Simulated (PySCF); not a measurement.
These compounds are isomers of formula C3H9N3Si2.

A. `N#C[C@@H]1C[Si@H]1[SiH](N)N`
B. `N#C[Si@H]1NCCN[SiH2]1`
C. `C=N[Si@@](C)(N)[SiH2]C#N`
D. SMILES C=CN([SiH3])[Si@H](N)C#N

Spectrum 1. ¹³C{¹H} NMR (computed): δ 173.7 (CH2), 125.1 (C), 1.0 (CH3).

Spectrum 2. ¹³C{¹H} NMR (computed): δ 146.7 (CH), 123.9 (C), 95.1 (CH2).

Spectrum 3. ¹³C{¹H} NMR (computed): δ 128.7 (C), 7.0 (CH2), -7.2 (CH).

Spectrum 4. ¹³C{¹H} NMR (computed): δ 125.9 (C), 50.1 (CH2), 49.8 (CH2).

- GFN2-xTB geometry
- shielding tensors at PBE0/pcSseg-1 (GIAO)
- run in PySCF
- single conformer, equivalent nuclei averaged, gas phase, relativity neglected

Scale: TMS for ¹³C (σ = 186.93 ppm) (reference shieldings calculated alike). Shifts are as computed. Against solution values, carbons near 30 ppm lie about +3 ppm off and those near 130 ppm about +5 ppm. Of 1211 compounds with measured shifts, 218 miss one by over three times the rms of a fit or turn the order of signals round; such compounds aren't used in these exercises.

Q: Match each spectrum to its structure.

A: 1–C, 2–D, 3–A, 4–B.

- Spectrum 1 (C): 3 ¹³C signals; δC 125.1 is a nitrile carbon; δC 1.0 is a methyl carbon bonded to Si.
- Spectrum 2 (D): 3 ¹³C signals; δC 146.7 is an alkene carbon bearing nitrogen; δC 123.9 is a nitrile carbon.
- Spectrum 3 (A): 3 ¹³C signals; δC 128.7 is a nitrile carbon; δC 7.0 is a three-membered-ring carbon.
- Spectrum 4 (B): 3 ¹³C signals; δC 125.9 is a nitrile carbon; δC 50.1 is an sp3 CH2 bonded to N.

Cost: 4 timed runs behind this (PBE0/pcSseg-1 NMR shielding; inputs of 17 atoms) took 50 s to 1.8 min of wall time each, on one thread of various Arm Neoverse and Intel Xeon processors. The hosts were shared with other jobs, which can slow a run.
